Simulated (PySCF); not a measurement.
## J couplings in GeEt2H2

Bonds: Ge1-C2, Ge1-C9, C2-C3, C9-C10. Ge1 carries H16, H17; C2 carries H4, H5; C3 carries H6, H7, H8; C9 carries H11, H12; C10 carries H13, H14, H15.

Couplings: PBE/pcJ-1 (pcSseg-1 on Ge) (without the spin–dipole term) in PySCF 2.14.0 with density-fitted response routines, geometry PBE0-D3(BJ)/def2-SVP; gas phase, one conformer, non-relativistic. Couplings are averaged over pairs made equivalent by symmetry, fast rotation or ring inversion, so a value needn't be that of the named pair in this geometry, while other rotamers aren't included; one pair stands for each set, and the list holds those of at least 0.8 Hz over up to four bonds.

Isotopes: $^{13}$C, $^{1}$H.

```tsv
pair	bonds	J (Hz)
C2, C3	1	?
C2, H4	1	121.7
C3, H6	1	121.2
C2, H6	2	-2.6
C2, C9	2	?
C2, H16	2	5.1
C3, H4	2	-3.2
H4, H5	2	-12.4
H6, H7	2	-12.4
H16, H17	2	8.7
C2, C10	3	3.1
H4, H6	3	?
H4, H16	3	?
```

Estimate the withheld couplings, with signs.

Results:


- $^{1}J$(C2,C3) = 29.5 Hz (bond length 1.524 Å)
- $^{2}J$(C2,C9) = 2.1 Hz (angle at Ge1 111°)
- $^{3}J$(H4,H6) = 8.5 Hz (mean over equivalent pairs that range from 3.8 to 17.1 Hz in this conformer)
- $^{3}J$(H4,H16) = 3.3 Hz (mean over equivalent pairs that range from -0.6 to 6.8 Hz in this conformer)

Relativistic effects of the heavier atoms present are left out.

The PBE/pcJ-1 Ge:pcSseg-1 indirect spin-spin coupling run behind this (17 atoms in its input) needed 39 s of wall time on one thread of Arm Neoverse V2, with a peak memory of 1.2 GiB. The host was shared with other jobs, which can slow a run.
